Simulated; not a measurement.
The numbers below are computed, except where a source is named.
Problem. Coulomb parameter of the 5f shell of the plutonium ion Pu+ in the model configuration [Rn] 5f6 7s1, as a second difference U = [E(n + 0.25) + E(n - 0.25) - 2 E(n)] / (0.25)^2 with all orbitals relaxed. "Bare": the charge of the atom changes with n. "Screened": the 7s shell takes up the change at fixed total charge, which measures U(5f,5f) + U(7s,7s) - 2 U(5f,7s). Code: a radial shooting solver on a logarithmic mesh with Libxc functionals. Model: scalar-relativistic Kohn-Sham, LDA (Slater exchange, Perdew-Wang correlation), spin-unpolarised, spherical densities, finite nucleus; Fermi nuclear charge, rms radius 5.8948 fm. Estimate both.

Solution. U(bare) = 10.881 eV, U(screened by 7s) = 2.919 eV, against the Slater integral F0(5f,5f) = 17.830 eV with frozen orbitals.

Timing: 5 timed runs behind this needed 0.17 to 0.18 s of wall time each (median 0.17 s), on one thread (processor not recorded).
